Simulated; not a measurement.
**What each rung costs, and what it gives**

Saddle point of C2H9BO, singlet (C₂H₇B ([CH3][BH][CH3]) + H₂O → C₂H₇BO ([CH3][B]([CH3])[OH]) + H₂; bonds formed: H2–H5; dative contacts that become bonds: B1–O6; bonds broken: B1–H2, H5–O6), PBE0-D4/def2-TZVP structure:

| atom | x (Å) | y (Å) | z (Å) |
| --- | --- | --- | --- |
| B1 | -0.1285 | -0.0232 | -0.1955 |
| H2 | -0.8263 | 0.5098 | -1.2382 |
| C3 | 1.0298 | 0.9843 | 0.1899 |
| C4 | -1.1657 | -0.5379 | 0.8754 |
| H5 | -0.3308 | -0.3328 | -1.5636 |
| O6 | 0.3902 | -1.2379 | -1.1057 |
| H7 | 0.6345 | 1.8932 | 0.6517 |
| H8 | 1.6895 | 0.5175 | 0.9310 |
| H9 | 1.6517 | 1.2983 | -0.6551 |
| H10 | -1.7148 | 0.2877 | 1.3374 |
| H11 | -0.6320 | -1.0580 | 1.6789 |
| H12 | -1.8971 | -1.2376 | 0.4636 |
| H13 | 1.2994 | -1.0635 | -1.3698 |

Barriers are electronic and count from the start structure reached by relaxing down the imaginary mode.

Computed with an electronic-structure code (basis: as named in each row); correlated methods freeze the cores. B3LYP uses VWN-RPA correlation. Extrapolation: Hartree–Fock as exp(−7.88 √X), correlation as X^−2.97.

Times are rough, for one single point on 4 threads of a shared host (Arm Neoverse V1).

The estimate by CCSD(T) at an estimated basis limit (MP2 extrapolated from triple and quadruple zeta, plus CCSD(T) − MP2 in triple zeta) is 91.3 kJ/mol.

```csv
method,basis,time (s),barrier (kJ/mol),method less estimate
HF,STO-3G,under 1,260.0,168.7
PBE-D4,STO-3G,under 1,134.2,42.9
SPW92,def2-SVP,under 1,40.5,-50.8
B3LYP-D4,6-31G,under 1,104.8,13.5
PBE-D4,def2-SVP,under 1,56.7,-34.6
PBE0-D4,def2-SVP,under 1,72.6,-18.7
SPW92,def2-TZVPP,1,47.9,-43.5
PBE-D4,def2-TZVPP,2,62.7,-28.6
BLYP-D4,def2-TZVPP,2,75.4,-15.9
BHLYP-D4,def2-TZVPP,2,101.0,9.6
B3LYP-D4,def2-TZVPP,2,84.6,-6.7
PBE0-D4,def2-TZVPP,2,76.1,-15.3
CAM-B3LYP-D4,def2-TZVPP,2,86.9,-4.5
wB97M-V,def2-SVP,3,82.0,-9.3
r2SCAN0-D4,def2-TZVPP,3,81.7,-9.6
r2SCAN-D4,def2-TZVPP,3,71.9,-19.4
CCSD(T),def2-SVP,4,95.2,3.8
B2PLYP,def2-TZVPP,4,87.4,-3.9
PBE-QIDH,def2-TZVPP,4,85.5,-5.8
RPA on PBE,def2-TZVPP,4,91.3,0.0
wB97X-V,def2-TZVPP,6,87.1,-4.3
wB97M-V,def2-TZVPP,6,87.6,-3.7
B97M-V,def2-TZVPP,8,81.7,-9.7
MP2,def2-QZVPP,27,85.5,-5.9
CCSD(T),def2-TZVPP,110,92.2,0.9
```

All methods are single points on the PBE0-D4 structures.

T1 diagnostic: at most 0.012.

The step is the kind of ligand exchange by which a precursor binds to a hydroxyl group, or is hydrolysed, in atomic layer deposition of oxides.

Labels in which every atom is bracketed show which atoms are joined, not bond orders.
